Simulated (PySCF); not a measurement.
# Removing an electron from `OC(C(F)(F)F)C(F)(F)F`

Species: C3H2F6O.
Z-matrix (Å and degrees, PBE0-D3(BJ)/def2-SVP geometry), rows numbered from 1:
```
O 
C   1  1.3837
C   2  1.5313  1  110.79
F   3  1.3273  2  111.70  1  -169.27
F   3  1.3432  2  107.77  1   -51.04
F   3  1.3248  2  112.92  1    67.85
C   2  1.5279  1  107.04  3   124.17
F   7  1.3334  2  110.28  1  -176.28
F   7  1.3243  2  112.09  1   -55.37
F   7  1.3295  2  109.58  1    64.81
H   1  0.9637  2  108.52  3    57.93
H   2  1.1076  1  113.67  3  -119.18
```

Level: wB97X-D/def2-SVPD (PySCF). Frontier orbitals with their largest atomic shares (Löwdin; up to four atoms above 4 %):

```csv
orbital,ε (eV),main atoms
HOMO−3,-14.31,"O1 35 %, F10 15 %, C2 12 %, F5 10 %"
HOMO−2,-14.28,"F9 31 %, F10 30 %, F8 29 %, F6 4 %"
HOMO−1,-12.88,"O1 28 %, C2 18 %, C7 10 %, F9 8 %"
HOMO,-11.56,?
LUMO,1.72,"O1 30 %, H11 16 %, C2 12 %, F5 11 %"
LUMO+1,2.60,"H12 15 %, F8 13 %, F4 12 %, O1 10 %"
LUMO+2,3.06,"F5 18 %, F4 14 %, O1 13 %, F10 13 %"
```

Task: What vertical ionisation energy does ΔSCF give, and how far is −ε(HOMO) from it?

Result: ΔSCF: 12.22 eV (1179 kJ/mol; threshold wavelength 101.4 nm); ⟨S²⟩ of the doublet left behind is 0.755, against 0.75 for a pure doublet. −ε(HOMO) is 11.56 eV, 0.66 eV below it. In exact Kohn–Sham theory the two would be equal; wB97X-D (range-separated hybrid) falls short of its own ΔSCF value by 5 %.

Task: On which atoms does the HOMO lie?

Result: O1 (alcohol oxygen) 62 %, C2 (carbinol carbon (C–OH)) 13 %, C3 (CF3 carbon) 6 %, H12 (methine hydrogen) 6 %, so more than half of it is on one atom. The HOMO−1 lies 1.32 eV lower.

Task: What kinetic energy would electrons from this vertical process carry with 118.2 nm light (10.49 eV)?

Result: The photon is 1.73 eV short of the vertical value.

Task: With α = 46.6 au, estimate the like-pair dispersion coefficient by London's formula C6 = (3/4)α²I.

Result: I = 0.4492 Eh, so C6 ≈ 731 au, a rough estimate.

Task: Shift the occupied levels rigidly so that −ε(HOMO) equals the ΔSCF value. What binding energies result?

Result: The shift is +0.66 eV: HOMO 12.22, HOMO−1 13.54, HOMO−2 14.94, HOMO−3 14.97 eV. A rigid shift is only a rough guide to the deeper ionisations.

Task: How many of the 10 lowest singlet excitations (vertical TDDFT, same level) lie below the ionisation energy?

Result: All 10; they run from 8.29 to 11.52 eV.

Isolated species at its PBE0-D3(BJ)/def2-SVP geometry (one conformer only).

These values come from a run that also computed excited states and ΔSCF ions. Time: 2.0 min wall. Hardware: one thread of an Arm Neoverse V1 (shared host).

wB97X-D is run here without its empirical dispersion term; that term would change no orbital, density or response property at a fixed geometry.
